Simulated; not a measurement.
Reactions of C$_{2}$H$_{6}$OTe, SMILES `C[Te]CO`.

Gas-phase electronic energies from the program, PBE0-D4/def2-TZVP geometries. CCSD(T)/CBS is the MP2 limit (def2-TZVPP, def2-QZVPP) plus CCSD(T) − MP2 in def2-TZVPP, frozen cores. This one scheme is used for every species, atoms too. For atomizations the MP2-based limit and the directly extrapolated one differ by several kJ/mol either way, and by 10 to 25 for some Ge, Se and Sn compounds, so smaller differences from it don't rank the levels. DFT in def2-TZVPP. Open shells (•) are unrestricted, without spin–orbit coupling. Spin–orbit coupling would lower the free atoms: a little for C, O; strongly for Te. def2 core potentials past Kr. Bonds to As, Ga, Te, Zn are less sure, by a few kJ/mol each and by 10 to 20 or more in all where they break to atoms, as the def2 sets lack core-valence functions. Scalar relativity is left out up to krypton. One conformer a species, not always the lowest.

```csv
reaction,ωB97M-V (kJ/mol),HF/CBS(def2) (kJ/mol),ωB97X-V (kJ/mol),CCSD/CBS(def2) (kJ/mol),CCSD(T)/CBS(def2) (kJ/mol)
`C[Te]CO` + `[CH3][ZnH]` → `[CH3][Zn][Te]C` + CH₃OH,-138,-169,-138,-150,-145
`C[Te]CO` + `[OH][Ga]([F])[SH]` → `C[S][Ga]([OH])[F]` + `OC[TeH]`,28,25,27,31,32
`C[Te]CO` + H₂ → `C[Te]C` + H₂O,-107,-125,-105,-117,-112
`C[Te]CO` + `F[SiH3]` → `OC[Te][SiH2]F` + CH₄,-98,-89,-96,-94,-96
`C[Te]CO` + `O[AsH2]` → `C[Te][AsH]O` + CH₃OH,-92,-97,-90,-94,-94
`C[Te]CO` + `C=CF` → `C=C(F)[Te]C` + CH₃OH,8,9,7,9,9
`C[Te]CO` → 2 C• + 6 H• + O• + Te•,3475,2444,3480,3443,3502
```

Largest T1 diagnostic: 0.014, for `[CH3][ZnH]`.

Wall-clock times of runs on species here (2 to 10 atoms): PBE0-D4/def2-TZVPP single point (17 runs), 0.05 to 6 s each; PBE0-D4/def2-TZVP vibrational analysis (15 runs), 0.15 s to 3.5 min each. They ran on 2 to 4 threads of various AMD EPYC, Arm Neoverse and Intel Xeon processors (where recorded). Some hosts were shared, so the times are rough. The program was a development build.
